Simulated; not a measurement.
Mulliken charges of CH$_{5}$BGeO (`B1[CH2][GeH2][O]1`) from B3LYP/def2-TZVPP (PBE0-D4/def2-TZVP geometry).

| atom | x (Å) | y (Å) | z (Å) | charge (e) |
| --- | --- | --- | --- | --- |
| B1 | -0.462 | -0.150 | 1.164 | 0.215 |
| C2 | 0.749 | -0.612 | 0.221 | -0.398 |
| Ge3 | -0.180 | 0.549 | -1.041 | 0.363 |
| O4 | -1.258 | 0.694 | 0.454 | -0.387 |
| H5 | -0.703 | -0.444 | 2.302 | 0.001 |
| H6 | 0.784 | -1.672 | -0.033 | 0.115 |
| H7 | 1.746 | -0.293 | 0.528 | 0.115 |
| H8 | -0.983 | -0.047 | -2.208 | -0.012 |
| H9 | 0.395 | 1.928 | -1.405 | -0.012 |

Q: By hand: the dipole of these point charges (1 e Å = 4.8032 D).

A: Σ q r = (0.321, -0.107, -0.289) e Å, of length 0.445 e Å = 2.14 D.

Q: How does the dipole of the full density compare? (Best estimate.)

A: the program gave: (0.345, -0.106, -0.333) e Å, 2.36 D; the point charges give 0.91 times that, at 2° from its direction.

Point charges leave out the atoms' own dipoles, such as those of lone pairs, and Mulliken's split depends on the basis, so the close match here is no proof of good charges.

B3LYP here is the variant with VWN-RPA as its local correlation; programs differ in this.

Wall times of runs on this molecule (9 atoms): PBE0-D4/def2-TZVPP single point, 3.9 s; PBE0-D4/def2-TZVP relaxation, 30 s; PBE0-D4/def2-TZVP vibrational analysis, 2.7 min. They ran on 2 threads of Arm Neoverse V1. The hosts were shared, so the times are rough. The program was a development build.
